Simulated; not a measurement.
Computed with an electronic-structure code on PBE0-D4/def2-TZVP structures; ΔE is electronic, products minus reactants. CCSD(T)/CBS is the MP2 limit (def2-TZVPP, def2-QZVPP) plus CCSD(T) − MP2 in def2-TZVPP, frozen cores. This one scheme is used for every species. DFT in def2-TZVPP. One conformer a species, not always the lowest.

`FB(Cl)C[SiH3]` + HCl → `FB(Cl)CCl` + SiH₄  (substitution at a C–Si bond)

Q: Is it downhill or uphill in electronic energy at CCSD(T)/CBS, and by how much? (Estimate.)

A: Computed: Uphill: ΔE = +90.3 kJ/mol.

Q: What do these levels give: r2SCAN-D4, ωB97X-V, ωB97M-V, B2PLYP, r2SCAN, PBE0, SCS-MP2/def2-TZVPP, CCSD(T)/def2-TZVPP, HF/def2-QZVPP, MP2/def2-QZVPP, SCS-MP2/def2-QZVPP, HF/CBS(def2)? (Estimate.)

A: The calculation gave: r2SCAN-D4 89.8, ωB97X-V 85.6, ωB97M-V 88.9, B2PLYP 84.4, r2SCAN 89.1, PBE0 87.3, SCS-MP2/def2-TZVPP 86.8, CCSD(T)/def2-TZVPP 89.1, HF/def2-QZVPP 79.6, MP2/def2-QZVPP 94.3, SCS-MP2/def2-QZVPP 87.8, HF/CBS(def2) 79.7 kJ/mol.

Largest T1 diagnostic among the species: 0.012.

In def2-TZVPP, CCSD(T) changes the Hartree–Fock value by +10.0 kJ/mol (the triples alone add −0.3 kJ/mol) and MP2 changes it by +14.4 kJ/mol. From PBE to PBE0 (25 % exact exchange), in def2-TZVPP and without D4, ΔE moves by +4.4 kJ/mol.

Wall-clock times of runs on species here (2 to 10 atoms): PBE0-D4/def2-TZVPP single point (4 runs), 0.2 to 8.1 s each; CCSD(T)/def2-TZVPP single point (4 runs), 0.25 s to 2.4 min each. They ran on 2 to 4 threads of Arm Neoverse V1 (where recorded). Some hosts were shared with other jobs. The program was a development build.
